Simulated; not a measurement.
Task: The mean radii <r> (bohr) of the occupied orbitals of an atom or ion are listed with their occupations. Method: scalar-relativistic Kohn-Sham, TASK exchange with Perdew-Wang LDA correlation, spin-polarised, spherical densities, finite nucleus; meta-GGA in the generalised Kohn-Sham scheme; Fermi nuclear charge, rms radius of each element as measured or else 0.836 A^(1/3) + 0.57 fm; computed with a radial shooting solver on a logarithmic mesh with Libxc functionals.

| orbital | occ. | <r> |
|---|---|---|
| 1s down | 1 | 0.01069 |
| 1s up | 1 | 0.01069 |
| 2s up | 1 | 0.04484 |
| 2s down | 1 | 0.04484 |
| 2p up | 3 | 0.04413 |
| 2p down | 3 | 0.04413 |
| 3s up | 1 | 0.1165 |
| 3s down | 1 | 0.1165 |
| 3p up | 3 | 0.1247 |
| 3p down | 3 | 0.1247 |
| 3d up | 5 | 0.1147 |
| 3d down | 5 | 0.1147 |
| 4s up | 1 | 0.2491 |
| 4s down | 1 | 0.2491 |
| 4p up | 3 | 0.2758 |
| 4p down | 3 | 0.2758 |
| 4d up | 5 | 0.2847 |
| 4d down | 5 | 0.2847 |
| 4f up | 7 | 0.2721 |
| 4f down | 7 | 0.2721 |
| 5s up | 1 | 0.4978 |
| 5s down | 1 | 0.4979 |
| 5p up | 3 | 0.5710 |
| 5p down | 3 | 0.5711 |
| 5d up | 5 | 0.6506 |
| 5d down | 5 | 0.6504 |
| 6s up | 1 | 1.060 |
| 6s down | 1 | 1.051 |
| 6p up | 3 | 1.346 |
| 6p down | 3 | 1.313 |
| 5f up | 7 | 0.8345 |
| 5f down | 7 | 0.8234 |
| 7s up | 1 | 2.726 |
| 6d up | 5 | 2.113 |
| 7s down | 1 | 3.235 |

Name the element and its charge. Open shells, if any, are filled with parallel spins first.

Result: Z = 107, bohrium, charge 0: Bh in [Rn] 5f14 6d5 7s2. The 1s radius gives Z: for a bare nucleus <r> = (2 gamma + 1)/(2Z) with gamma = sqrt(1 - (Z/c)^2), 0.01051 bohr for Z = 107, and screening makes it slightly larger (0.01069 here). The occupations add up to 107, and the charge is Z minus that.

Time and hardware: the run behind this needed 0.44 s on one thread (processor not recorded).
